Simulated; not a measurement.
Cr XXII, configuration 1s1 2s1 2p1 (not the ground configuration). Method: non-relativistic Kohn-Sham, LDA (Slater exchange, Perdew-Wang correlation), spin-polarised, spherical densities, point nucleus; open shells are filled with parallel spins first; computed with a radial shooting solver on a logarithmic mesh with Libxc functionals.

Unscreened Slater integrals over Kohn-Sham orbitals (cm^-1). They are taken over the spin-up orbitals. Empty in this configuration: 3s.

\begin{tabular}{lr}
integral & value \\ \hline
F0(2p,2p) & 912720 \\
F2(2p,2p) & 439780 \\
F0(2p,2s) & 821170 \\
G1(2p,2s) & 453840 \\
F0(2p,1s) & 1226400 \\
G1(2p,1s) & 244430 \\
F0(2p,3s) & 431720 \\
G1(2p,3s) & 46360 \\
F0(2s,2s) & 765150 \\
F0(2s,1s) & 1068500 \\
G0(2s,1s) & 108350 \\
F0(2s,3s) & 419690 \\
G0(2s,3s) & 36629 \\
F0(1s,1s) & 3273500 \\
F0(1s,3s) & 494300 \\
G0(1s,3s) & 27347 \\
F0(3s,3s) & 330300 \\
\end{tabular}

Derived for the open shells (J is the average intra-shell exchange parameter used in DFT+U). 2p: J = F2/5 = 87960 cm^-1.

Run time: the calculation behind this took 0.07 s of wall time on one thread (processor not recorded).
